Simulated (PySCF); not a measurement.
C₆H₁₃O, SMILES CC(O)C[C](C)C, multiplicity 2.

The structure is a stationary point at PBE-D3(BJ)/def2-SVP. The isomer is the one that the SMILES or the coordinates give; other isomers of the formula were not compared. Other conformers were not sampled.

Method: PBE-D3(BJ)/def2-SVP run with PySCF 2.14.0.

No scaling factor is applied to the harmonic values.

Computed vibrational spectrum:
| mode | ν (cm⁻¹) | IR (km/mol) | moving atoms (share of kinetic energy) |
|---|---|---|---|
| 1 | 29 | 0.1 | C 60 %, H 28 %, O 12 % |
| 2 | 79 | 0.6 | H 92 %, C 8 % |
| 3 | 96 | 1.7 | C 51 %, H 36 %, O 13 % |
| 4 | 118 | 0.1 | H 96 % |
| 5 | 172 | 1.9 | C 43 %, H 32 %, O 25 % |
| 6 | 257 | 0.7 | H 91 % |
| 7 | 268 | 93.2 | H 89 % |
| 8 | 293 | 6.1 | C 64 %, H 32 % |
| 9 | 313 | 2.1 | C 49 %, O 29 %, H 22 % |
| 10 | 367 | 0.8 | C 51 %, H 47 % |
| 11 | 393 | 3.1 | H 49 %, C 43 %, O 9 % |
| 12 | 423 | 7.2 | H 40 %, C 35 %, O 25 % |
| 13 | 588 | 5.4 | C 61 %, H 34 % |
| 14 | 749 | 2.4 | C 74 %, H 22 % |
| 15 | 821 | 1.2 | C 53 %, H 38 %, O 10 % |
| 16 | 860 | 5.0 | H 54 %, C 44 % |
| 17 | 891 | 1.0 | H 81 %, C 19 % |
| 18 | 917 | 15.2 | H 49 %, C 39 %, O 12 % |
| 19 | 949 | 0.2 | H 70 %, C 30 % |
| 20 | 966 | 9.5 | H 59 %, C 37 % |
| 21 | 982 | 6.0 | H 69 %, C 31 % |
| 22 | 1023 | 0.8 | H 60 %, C 38 % |
| 23 | 1051 | 19.7 | H 47 %, C 46 % |
| 24 | 1082 | 57.5 | C 48 %, H 45 % |
| 25 | 1183 | 1.5 | H 68 %, C 28 % |
| 26 | 1199 | 48.9 | H 76 %, C 21 % |
| 27 | 1236 | 7.3 | H 55 %, C 45 % |
| 28 | 1278 | 9.2 | H 56 %, C 43 % |
| 29 | 1311 | 7.5 | H 65 %, C 34 % |
| 30 | 1314 | 16.7 | H 77 %, C 22 % |
| 31 | 1331 | 7.5 | H 64 %, C 35 % |
| 32 | 1337 | 4.3 | H 74 %, C 26 % |
| 33 | 1343 | 2.5 | H 71 %, C 28 % |
| 34 | 1363 | 31.1 | H 62 %, C 36 % |
| 35 | 1382 | 5.8 | H 92 % |
| 36 | 1389 | 6.9 | H 91 %, C 9 % |
| 37 | 1396 | 4.0 | H 88 %, C 12 % |
| 38 | 1409 | 6.3 | H 95 % |
| 39 | 1412 | 3.4 | H 89 %, C 11 % |
| 40 | 1416 | 2.6 | H 89 %, C 11 % |
| 41 | 1420 | 2.0 | H 89 %, C 10 % |
| 42 | 2860 | 45.3 | H 95 % |
| 43 | 2869 | 105.7 | H 93 % |
| 44 | 2870 | 34.0 | H 94 % |
| 45 | 2922 | 48.1 | H 94 % |
| 46 | 2959 | 16.1 | H 97 % |
| 47 | 2977 | 19.9 | H 93 % |
| 48 | 2993 | 23.8 | H 93 % |
| 49 | 3009 | 17.5 | H 91 %, C 9 % |
| 50 | 3038 | 24.0 | H 91 %, C 9 % |
| 51 | 3046 | 23.2 | H 91 %, C 9 % |
| 52 | 3065 | 16.4 | H 91 %, C 9 % |
| 53 | 3065 | 2.4 | H 91 %, C 9 % |
| 54 | 3706 | 15.1 | H 94 % |
